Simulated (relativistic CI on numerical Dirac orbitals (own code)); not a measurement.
**Electric-dipole transitions in Hs LXXII**

Method of calculation: Dirac-Coulomb-Breit CI, KLI orbitals optimised for each configuration, model QED, unscaled Slater integrals (own radial code, finite nucleus).

Configuration list (outside the closed core [Ar] 3d10): 4s²4p⁶4d, 4s²4p⁶4f, 4s²4p⁵4d², 4s²4p⁵4d4f, 4s4p⁶4d², 4s4p⁶4d4f, 4s²4p⁶5s, 4s²4p⁶5p, 4p⁶4d³, 4p⁵4d⁴, 4p⁵4d³4f, 4s4p⁶4f², 4s4p⁵4f³, 4p⁶4f³. Double excitations out of closed p, d and f shells are left out; levels of such configurations are missing from the list, as are those of other unlisted configurations, and high levels can miss mixing partners.

| λ vac (nm) | Lower | Upper | A (s⁻¹) | log gf | S velocity/length |
| --- | --- | --- | --- | --- | --- |
| 1.1555 | 4s²4p⁶4d ²D3/2 [1] | 4s²4p⁵4d² ²D°3/2 [110] | 5.08e+13 | 0.61 | 0.88 |
| 1.1608 | 4s²4p⁶4d ²D5/2 [2] | 4s²4p⁵4d² ²P°3/2 [118] | 3.27e+13 | 0.42 | 0.92 |
| 1.1638 | 4s²4p⁶4d ²D5/2 [2] | 4s²4p⁵4d² ²F°7/2 [117] | 3.27e+13 | 0.72 | 0.90 |
| 1.1639 | 4s²4p⁶4f ²F°7/2 [24] | 4s²4p⁵4d4f ²G9/2 [155] | 2.74e+13 | 0.75 | 0.90 |
| 1.1669 | 4s²4p⁶4f ²F°7/2 [24] | 4s²4p⁵4d4f ²F7/2 [154] | 2.91e+13 | 0.68 | 0.88 |
| 1.1676 | 4s²4p⁶4d ²D5/2 [2] | 4s²4p⁵4d² ²D°5/2 [116] | 3.34e+13 | 0.61 | 0.88 |
| 1.2674 | 4s²4p⁵4d² ²H°11/2 [13] | 4s4p⁶4d² ²G9/2 [130] | 2.01e+13 | 0.69 | 1.01 |
| 1.2683 | 4s²4p⁵4d² ²G°7/2 [6] | 4s4p⁶4d² ⁴F5/2 [120] | 2.30e+13 | 0.52 | 0.98 |
| 1.2687 | 4s²4p⁵4d² ⁴D°3/2 [3] | 4s4p⁶4d² ⁴F3/2 [119] | 1.43e+13 | 0.14 | 0.92 |
| 1.2732 | 4s²4p⁵4d² ⁴G°9/2 [9] | 4s4p⁶4d² ⁴F7/2 [127] | 2.00e+13 | 0.59 | 1.00 |
| 1.2739 | 4s²4p⁵4d² ⁴G°11/2 [25] | 4s4p⁶4d² ⁴F9/2 [140] | 1.98e+13 | 0.68 | 1.01 |
| 2.4725 | 4s²4p⁶4d ²D3/2 [1] | 4s²4p⁶4f ²F°5/2 [23] | 7.18e+12 | 0.60 | 0.87 |
| 2.5394 | 4s²4p⁵4d² ⁴F°5/2 [5] | 4s²4p⁵4d4f ⁴G7/2 [45] | 2.50e+12 | 0.29 | 0.93 |
| 2.5577 | 4s²4p⁵4d² ²G°7/2 [6] | 4s²4p⁵4d4f ²H9/2 [44] | 3.14e+12 | 0.49 | 0.99 |
| 2.5903 | 4s²4p⁵4d² ²H°11/2 [13] | 4s²4p⁵4d4f ²I13/2 [73] | 2.57e+12 | 0.56 | 0.95 |
| 2.6241 | 4s²4p⁶4d ²D5/2 [2] | 4s²4p⁵4d² ²D°5/2 [33] | 6.20e+12 | 0.58 | 0.75 |
| 2.6438 | 4s²4p⁶4d ²D5/2 [2] | 4s²4p⁵4d² ²P°3/2 [32] | 4.60e+12 | 0.29 | 0.84 |
| 2.6715 | 4s²4p⁶4d ²D3/2 [1] | 4s²4p⁵4d² ²D°3/2 [21] | 4.51e+12 | 0.29 | 0.75 |
| 2.7287 | 4s²4p⁶4d ²D5/2 [2] | 4s²4p⁵4d² ²F°7/2 [31] | 2.92e+12 | 0.42 | 0.81 |
| 2.7821 | 4s²4p⁶4f ²F°5/2 [23] | 4s²4p⁵4d4f ²G7/2 [90] | 5.34e+12 | 0.70 | 0.89 |

Terms are leading LS components. Brackets give the number of a level in order of energy, since labels repeat. The list gives strong lines, with weight on those to low levels, among the lowest 200 of 2140 levels, so that lines to higher ones, which can be the strongest, are missing. Levels whose partners in the same complex of configurations lie outside the list can be far off, and so can their lines. Rates are taken at the computed energies, electric ones in the length gauge. A velocity-to-length ratio far from 1 marks an uncertain rate.

At this charge energies of transitions that change n are usually good to better than 1 %, and those within a shell (Δn = 0) to a few per cent.

LS names give the leading component of a level, which can be under half, so a name can repeat, a term be missing and a line seem to break the LS rules.

Timing: the calculation behind this took 2.5 s of wall time on one thread of Arm Neoverse N1. The host was shared with other jobs, which can slow a run.
